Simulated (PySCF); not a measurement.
## `InChI=1S/C5H8BF/c6-5-2-1-3(7)4(2)5/h2-5H,1,6H2/t2-,3-,4-,5+/m0/s1`

Molfile (atoms numbered from 1):
```
C5H8BF
     RDKit          3D

 15 16  0  0  0  0  0  0  0  0999 V2000
    2.3976   -0.2632    0.1779 B   0  0  0  0  0  0  0  0  0  0  0  0
    0.9161    0.0067    0.5055 C   0  0  2  0  0  0  0  0  0  0  0  0
   -0.1417   -0.8534   -0.1714 C   0  0  1  0  0  0  0  0  0  0  0  0
   -1.5044   -0.5345    0.4344 C   0  0  0  0  0  0  0  0  0  0  0  0
   -1.3131    0.9357    0.0130 C   0  0  2  0  0  0  0  0  0  0  0  0
   -2.2401    1.3416   -0.9160 F   0  0  0  0  0  0  0  0  0  0  0  0
    0.0316    0.5636   -0.5999 C   0  0  1  0  0  0  0  0  0  0  0  0
    2.6989   -0.6200   -0.8940 H   0  0  0  0  0  0  0  0  0  0  0  0
    3.2181   -0.1174    0.9970 H   0  0  0  0  0  0  0  0  0  0  0  0
    0.6601    0.3405    1.5067 H   0  0  0  0  0  0  0  0  0  0  0  0
    0.1078   -1.7679   -0.6811 H   0  0  0  0  0  0  0  0  0  0  0  0
   -2.3313   -0.9882   -0.1073 H   0  0  0  0  0  0  0  0  0  0  0  0
   -1.6165   -0.7225    1.5013 H   0  0  0  0  0  0  0  0  0  0  0  0
   -1.3113    1.6998    0.7975 H   0  0  0  0  0  0  0  0  0  0  0  0
    0.4239    0.9872   -1.5078 H   0  0  0  0  0  0  0  0  0  0  0  0
  1  2  1  0
  2  3  1  0
  3  4  1  0
  4  5  1  0
  5  6  1  0
  5  7  1  0
  7  2  1  0
  7  3  1  0
  1  8  1  0
  1  9  1  0
  2 10  1  1
  3 11  1  6
  4 12  1  0
  4 13  1  0
  5 14  1  1
  7 15  1  6
M  END
```

Method: PySCF 2.14.0, GIAO PBE0/pcSseg-1 magnetisability, rotational g tensor and spin-rotation constants, non-relativistic, gas phase. Geometry: GFN2-xTB.

Question: Give the nuclear spin-rotation constants along the inertial axes (H = +C I·J) beside the isotropic shieldings.

Answer: Rotational constants 6.8644, 1.8251, 1.6342 GHz. A star marks the isotopologue with that one atom substituted, in its own axes.
```tsv
atom	isotope	Caa (kHz)	Cbb (kHz)	Ccc (kHz)	mean (kHz)	σ (ppm)
B1	11B	2.982	0.310	0.794	1.362	17.3
F6	19F	4.376	0.880	0.931	2.062	373.7
H8	1H	-0.592	-0.169	0.154	-0.202	25.0
H9	1H	0.163	-0.179	0.014	-0.001	24.0
H10	1H	-0.704	-0.208	0.026	-0.296	30.5
H11	1H	-0.637	-0.138	-0.030	-0.268	29.5
H12	1H	-0.329	-0.144	-0.092	-0.189	29.4
H13	1H	-0.780	-0.089	-0.040	-0.303	29.7
H14	1H	-0.755	-0.152	0.094	-0.271	26.9
H15	1H	-0.723	-0.006	-0.122	-0.284	29.2
C2	13C*	1.270	0.242	0.321	0.611	149.3
C3	13C*	0.954	0.357	0.213	0.508	159.5
C4	13C*	1.094	0.348	0.264	0.569	149.2
C5	13C*	1.504	0.527	0.422	0.818	92.8
C7	13C*	1.064	0.368	0.237	0.557	151.8
```
For the geometry as given, no vibrational averaging.

Question: How do the rotational constants and the g tensor change when H8, H9, H10, H11, H12, H13, H14, H15 are replaced by deuterium?

Answer: Constants 5.2871, 1.5980, 1.4456 GHz; g -0.0323, -0.0098, -0.0171, against -0.0417, -0.0112, -0.0192 before.

Cost: the PySCF run behind this (15 atoms in its input) took 44 s of wall time on one thread of Arm Neoverse N1, with a peak memory of 0.75 GiB. The host was shared with other jobs.
